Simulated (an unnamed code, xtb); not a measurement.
**Relative energy of two conformers of C2H7GaSi**

Structure X is `C[SiH2][CH2][Ga]`, a singlet and structure Y is `C[SiH2][CH2][Ga]`, a singlet. Both are isolated molecules in the gas phase, relaxed with PBE0-D3(BJ)/def2-SVP.

X (Å):

```xyz
11

C    -0.2584    2.1463    0.6338
C     0.1946   -0.7888   -0.2074
Ga   -1.1057   -0.8211   -1.7841
Si    1.0217    0.8510    0.1473
H    -0.8166    1.8271    1.5282
H     0.2178    3.1125    0.8605
H     2.0564    0.7647    1.2318
H    -0.3537   -1.1268    0.6936
H     0.9649   -1.5550   -0.4241
H    -0.9863    2.3132   -0.1769
H     1.7393    1.3223   -1.0860
```

Y (Å):

| atom | x (Å) | y (Å) | z (Å) |
| --- | --- | --- | --- |
| C | 0.2666 | 2.5744 | 0.0508 |
| C | 1.2834 | 0.1756 | -1.7263 |
| Ga | 2.3636 | -1.5533 | -1.8929 |
| Si | 1.2814 | 0.9911 | -0.0430 |
| H | 0.6497 | 3.3242 | -0.6589 |
| H | -0.7869 | 2.3762 | -0.2012 |
| H | 0.3014 | 3.0098 | 1.0617 |
| H | 2.6960 | 1.3006 | 0.3575 |
| H | 0.7547 | 0.0203 | 0.9756 |
| H | 1.6834 | 0.8836 | -2.4787 |
| H | 0.2425 | -0.0615 | -2.0225 |

Estimate E(Y) − E(X) at the level CCSD(T)/def2-SVP + ΔMP2/def2-TZVPP.

Too close to call at this level: CCSD(T)/def2-SVP + ΔMP2/def2-TZVPP gives E(Y) − E(X) = −0.16 kcal/mol.

Level by level:

```tsv
level	geometry	E(Y) − E(X) (kcal/mol)	departure from the last row (kcal/mol)	job, with rough time for the two
PBE0-D3(BJ)/def2-SVP	PBE0-D3(BJ)/def2-SVP	−0.06	+0.09	optimisation, 54 s
HF/def2-SVP	PBE0-D3(BJ)/def2-SVP	−0.43	−0.27	part of the CCSD(T) run
MP2/def2-SVP	PBE0-D3(BJ)/def2-SVP	−0.23	−0.07	part of the CCSD(T) run
CCSD(T)/def2-SVP	PBE0-D3(BJ)/def2-SVP	−0.23	−0.08	single point
CCSD(T)/def2-SVP + ΔMP2/def2-TZVPP	PBE0-D3(BJ)/def2-SVP	−0.16		single point, 39 s
```

The largest departure from CCSD(T)/def2-SVP + ΔMP2/def2-TZVPP is that of HF/def2-SVP, 0.27 kcal/mol. Levels run at GFN2-xTB geometries aren't shown. The last row adds to CCSD(T) the change of the MP2 difference between the two basis sets, here +0.08 kcal/mol.

With harmonic frequencies from PBE0-D3(BJ)/def2-SVP (ideal gas, rigid rotor, one conformer each, 298.15 K, 1 atm): on the last row, ΔE + ΔZPE = −0.15 kcal/mol. A mode under 50 cm⁻¹ makes harmonic enthalpies and free energies unreliable, so none is given.

The correlated steps freeze 16 core orbitals; the filled d shell of Ga is correlated, in a basis made for valence electrons. Run with the unnamed code; the last row on 2 threads of Arm Neoverse V1 on a shared host.

Cost: 14 timed runs behind this (inputs of 11 atoms), on 2 threads of Arm Neoverse V1. The machines were shared with other jobs. The unnamed code was a development build.
